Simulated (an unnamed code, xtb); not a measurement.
# Two conformers of Al2F2H2N

Structure I: `[F][Al][NH][AlH][F]`, a doublet. Structure II: `[F][Al][NH][AlH][F]`, a doublet. Both are isolated molecules in the gas phase, relaxed with PBE0-D3(BJ)/def2-SVP.

I (Å):

```csv
atom,x (Å),y (Å),z (Å)
Al,1.0082,0.0479,-0.6623
Al,-1.1241,1.5961,1.2117
F,-2.7277,2.0573,1.3069
F,1.1935,-0.7694,-2.1015
N,-0.5993,0.6849,-0.2423
H,2.2491,0.2365,0.2860
H,-1.3507,0.5174,-0.9160
```

II (Å):

```xyz
7

Al   -1.6372    0.6571   -0.4545
Al    1.2767   -0.2309    0.6641
F    -2.2540    0.7614    1.0948
F     2.8070   -0.6497    0.1521
N     0.0818    0.1713   -0.6017
H     0.4297    0.1154   -1.5597
H     0.9619   -0.2093    2.2019
```

Energies in hartree; the thermal terms are from PBE0-D3(BJ)/def2-SVP harmonic frequencies (ideal gas, rigid rotor, one conformer each, 298.15 K, 1 atm) and include the zero-point energy:

|  | I | II |
| --- | --- | --- |
| E, CCSD(T)/def2-SVP | −738.841972 | −738.841862 |
| E, MP2/def2-SVP | −738.809184 | −738.808886 |
| E, MP2/def2-TZVPP | −739.506482 | −739.506979 |
| zero-point energy | 0.027875 | 0.028045 |
| H(298 K) − E | 0.035912 | 0.036033 |
| G(298 K) − E | −0.005192 | −0.005183 |

Problem. Correct the CCSD(T) difference for the basis set by the MP2 change, then work out ΔE, ΔE₀, ΔH and ΔG for I → II in kJ/mol (1 Eh = 2625.50 kJ/mol) and the equilibrium ratio [II]/[I].

Solution. 1. Differences II − I: CCSD(T) +0.000110, MP2 in the small set +0.000298, MP2 in the large set −0.000497 Eh.
2. ΔE = +0.000110 + (−0.000497 − (+0.000298)) = −0.000685 Eh = −1.80 kJ/mol.
3. ΔE₀ = ΔE + ΔZPE = −0.000685 + (+0.000170) Eh = −1.35 kJ/mol.
4. ΔH = ΔE + (+0.000121) Eh = −1.48 kJ/mol.
5. ΔG = ΔE + (+0.000009) Eh = −1.77 kJ/mol, so ΔS = (ΔH − ΔG)/T = +1.0 J/(mol K).
6. kT = 0.9442 mEh, so K = [II]/[I] = exp(−ΔG/kT) = exp(+0.72) ≈ 2.

The two are too close for this level to say which is favoured. An error of 4 kJ/mol in ΔG would change K by a factor of 5. Mirror images and further conformers aren't counted.

Other levels gave ΔE = 0.0 (PBE0-D3(BJ)/def2-SVP); −0.2 (HF/def2-SVP); +0.8 (MP2/def2-SVP); +0.3 (CCSD(T)/def2-SVP) kJ/mol. Open shells are spin-unrestricted. The correlated steps freeze 13 core orbitals. Programs: unnamed code.

Time and hardware: 14 timed runs behind this (inputs of 7 atoms) took 0.57 s to 1.8 min of wall time each (median 8.4 s), on 2 threads of Intel Xeon Platinum 8259CL (Skylake/Cascade Lake). The hosts were shared with other jobs. The unnamed code was a development build.
